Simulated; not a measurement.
Reactions of CH$_{4}$ClF$_{2}$NSi (`CN[Si](F)(F)Cl`).

Isolated molecules relaxed with PBE0-D4/def2-TZVP; ΔE leaves out vibrations. CCSD(T)/CBS is the MP2 limit (def2-TZVPP, def2-QZVPP) plus CCSD(T) − MP2 in def2-TZVPP, frozen cores. This one scheme is used for every species. DFT in def2-TZVPP. For Br, Ge outer-core shells are correlated without core-valence functions, which leaves a few kJ/mol of doubt a bond. Scalar relativity is left out up to krypton. Each species was taken in one conformer, which may not be the lowest.

```csv
reaction,ωB97X-V (kcal/mol),PBE-D4 (kcal/mol),HF/CBS(def2) (kcal/mol),CCSD(T)/CBS(def2) (kcal/mol)
`CN[Si](F)(F)Cl` + NH₃ → `CN[Si](N)(F)F` + HCl,5.7,6.7,4.7,5.5
`CN[Si](F)(F)Cl` + `OC#[C][GeH3]` → `CN[Si](O)(F)Cl` + `FC#[C][GeH3]`,18.7,18.5,20.5,19.2
`CN[Si](F)(F)Cl` + HBr → `F[Si](F)(Cl)Br` + CH₃NH₂,-1.4,-3.1,-0.7,-2.0
`CN[Si](F)(F)Cl` + HCl → `F[Si](F)(Cl)Cl` + CH₃NH₂,-3.6,-4.7,-3.6,-3.5
```

Largest T1 diagnostic: 0.013, for `FC#[C][GeH3]`.

Wall times of runs on species here: PBE0-D4/def2-TZVP vibrational analysis (9 runs), 1.5 s to 2.6 min each. They ran on 2 to 4 threads of various AMD EPYC, Arm Neoverse and Intel Xeon processors (where recorded), plus one NVIDIA H100 GPU for one of the runs. Some shared hosts and GPUs; development build.
